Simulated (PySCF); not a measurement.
C3H3Br.
SMILES with atom numbers: `[CH2:1]=[C:2]=[CH:3][Br:4]` (hydrogens: H5, H6 on C1; H7 on C3)

Method: PySCF, PBE0-D3(BJ)/def2-TZVP geometry optimisation, gas phase; density fitting, grid level 2; the optimiser is geomeTRIC in internal coordinates, started from a GFN2-xTB structure with every atom displaced at random (about 0.01 Å).

Step 0: E = -73193.4543 eV
```
atom  x, y, z in Å  |  force x, y, z in eV/Å
C1     -1.3469   -0.0099    0.0187   -2.952   0.321  -0.297
C2     -0.0860   -0.1203    0.0159    1.431   0.034  -0.023
C3      1.1883   -0.2131    0.0071    1.969   0.104   0.002
Br4     2.3725    1.3136   -0.2812   -0.668  -0.662   0.113
H5     -1.9483   -0.1086   -0.8985    0.348  -0.029   0.335
H6     -1.9205    0.2301    0.9160    0.204  -0.094  -0.053
H7      1.7749   -1.1209    0.1719   -0.332   0.327  -0.076
```

**Question.** Estimate the geometry and energy of step 1. (The exact step hangs on the optimiser's Hessian estimate; all steps are aligned on step 0, rigid shifts and turns removed.)

**Answer.** E = -73193.5019 eV, largest force 0.374 eV/Å
```
atom  x, y, z in Å  |  force x, y, z in eV/Å
C1     -1.3476    0.0350    0.0073    0.232  -0.276   0.071
C2     -0.0666   -0.1943    0.0344   -0.115  -0.024   0.061
C3      1.2268   -0.2741    0.0388   -0.245   0.160  -0.141
Br4     2.1723    1.3286   -0.2978    0.365   0.081   0.017
H5     -1.9034   -0.0450   -0.9180   -0.089  -0.001  -0.073
H6     -1.8922    0.2722    0.9136   -0.044   0.043   0.031
H7      1.8446   -1.1516    0.1716   -0.105   0.017   0.034
```

The energy changes by -0.0476 eV. The first-order estimate −F·Δx gives -0.2121 eV and the mean of the old and new forces, exact on a quadratic surface, -0.0468 eV. The step makes an angle of 79° with the force vector and moves no atom by more than 0.201 Å.

The cost below is that of the whole optimisation. Hardware: one thread, Arm Neoverse V1 (aarch64), on a shared host. Cost: 58 s, 0.62 GiB resident at most.
